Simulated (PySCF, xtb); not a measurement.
C4H7BO, SMILES CB1CC=CO1.

Coordinates come from a PBE0-D3(BJ)/def2-SVP optimisation. The structure was generated by enumeration, and PubChem lists no compound with its InChIKey, so it may never have been made. One conformer was computed; it need not be the lowest.

The numbers are results of C-PCM-M06-2X/def2-SVP (PySCF 2.14.0), not measurements.

The values are the electrostatic part of the solvation free energy, E(continuum) − E(gas) at the gas-phase geometry, in a cavity of scaled van der Waals radii (PySCF's table); cavitation and dispersion terms are not included. In vacuum the orbital gap is 8.90 eV. The dipole moment in vacuum is 1.07 D.

Computed values in water (ε = 78.36), N,N-dimethylformamide (ε = 37.22), chlorobenzene (ε = 5.70):
```tsv
solvent	ε	ΔG(elec) (kcal/mol)	dipole (D)	gap (eV)
water	78.36	-2.6	1.44	8.97
N,N-dimethylformamide	37.22	-2.5	1.44	8.97
chlorobenzene	5.70	-2.1	1.36	8.96
```

For comparison, GFN2-xTB/ALPB(water) (xtb, at the GFN2-xTB geometry, all terms of that model) gives -0.7 kcal/mol.
